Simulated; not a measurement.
The beryllium ion Be+, configuration [He] 2s1. Method: non-relativistic Kohn-Sham, r2SCAN, spin-polarised, spherical densities, point nucleus; open shells are filled with parallel spins first; meta-GGA in the generalised Kohn-Sham scheme; computed with a radial shooting solver on a logarithmic mesh with Libxc functionals.

Radial electron density D(r) = 4 pi r^2 rho(r):

r (bohr),D(r) (e/bohr),spin D(r)
0.01397,0.07740,0.00223
0.01706,0.1127,0.00325
0.021,0.1655,0.00477
0.02565,0.2379,0.00686
0.03158,0.3439,0.00990
0.03858,0.4853,0.0140
0.04712,0.6765,0.0194
0.05801,0.9405,0.0269
0.07085,1.267,0.0360
0.08724,1.688,0.0476
0.1066,2.163,0.0602
0.1312,2.704,0.0737
0.1602,3.218,0.0850
0.1973,3.665,0.0917
0.241,3.915,0.0899
0.2967,3.894,0.0763
0.3624,3.555,0.0522
0.4461,2.905,0.0215
0.5449,2.116,-0.000716
0.6656,1.348,0.00154
0.8195,0.7480,0.0490
1.001,0.4494,0.149
1.232,0.3874,0.291
1.505,0.4489,0.425
1.853,0.4929,0.489
2.263,0.4418,0.441
2.787,0.3022,0.302
3.404,0.1554,0.155
4.191,0.05397,0.0540
5.119,0.01291,0.0129
6.302,0.001761,0.00176
7.697,0.0001471,0.000147

D(r) has 2 maxima, at r = 0.263, 1.85 bohr, and minima at 1.18 bohr, inside which lie 2.06 electrons.

The run behind this took 0.1 s of wall time on one thread of Arm Neoverse N1. The host was shared, so the time is rough.
